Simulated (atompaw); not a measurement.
# How hard is this americium (Am) PAW (atompaw) potential?

americium (Am), PAW, made with atompaw 4.2.0.5 (PBEsol, scalar-relativistic). Core [Xe] 4f14 5d10, reference 5f7 6s2 6p6 6d0 7s1.5 7p0.5. Waves: 6s (bound): rc 1.55 bohr; 7s (bound): rc 3.00 bohr; 6p (bound): rc 2.30 bohr; 7p (bound): rc 2.60 bohr; 6d (bound, empty): rc 3.00 bohr; 6d channel at 2.25 Ry: rc 3.00 bohr; 5f (bound): rc 1.70 bohr; 5f channel at 1.75 Ry: rc 3.00 bohr. Local part: troulliermartins scheme with l = 4 at 0 Ry, radius 2.28 bohr. Core correction: smooth core density matched at 2.60 bohr. Augmentation charge: sinc compensation charge, radius 2.90 bohr; PAW radius 3.00 bohr; waves and projectors: custom rrkj vanderbiltortho.

The pseudo-atom Hamiltonian at the reference potential is diagonalised in spherical Bessel functions j_l(qr) that vanish at 20 bohr, with q² up to the cutoff. All-electron valence levels (Ry): 6s -3.8031, 7s -0.3254, 6p -1.7452, 7p -0.0969, 6d -0.1331, 5f -0.2484.

Problem. How do the lowest levels (Ry) of each channel move with the cutoff, and are there ghosts?

Solution.

```tsv
cutoff (Ry)	s #1	s #2	p #1	p #2	d #1	f #1	Σ f·Δε (mRy)
8	-3.7938	-0.3254	-1.7158	-0.0860	-0.1307	0.0775	2481.8
15	-3.8021	-0.3255	-1.7448	-0.0959	-0.1330	0.0775	2286.4
21	-3.8022	-0.3255	-1.7450	-0.0968	-0.1331	0.0774	2284.0
35	-3.8029	-0.3255	-1.7452	-0.0969	-0.1331	-0.2185	210.3
45	-3.8029	-0.3255	-1.7452	-0.0969	-0.1331	-0.2466	12.9
60	-3.8031	-0.3255	-1.7452	-0.0969	-0.1331	-0.2475	6.8
80	-3.8031	-0.3255	-1.7452	-0.0969	-0.1331	-0.2483	1.1
110	-3.8031	-0.3255	-1.7452	-0.0969	-0.1331	-0.2484	0.3
400	-3.8032	-0.3255	-1.7452	-0.0969	-0.1331	-0.2484	0.0
```

Result: no extra level below or beside the all-electron valence levels (s, p, d, f tested); 10 mRy is reached at 50 Ry and 1 mRy at 90 Ry.

Run time: the atompaw run behind this took 19 s (wall time) on one thread (processor not recorded).
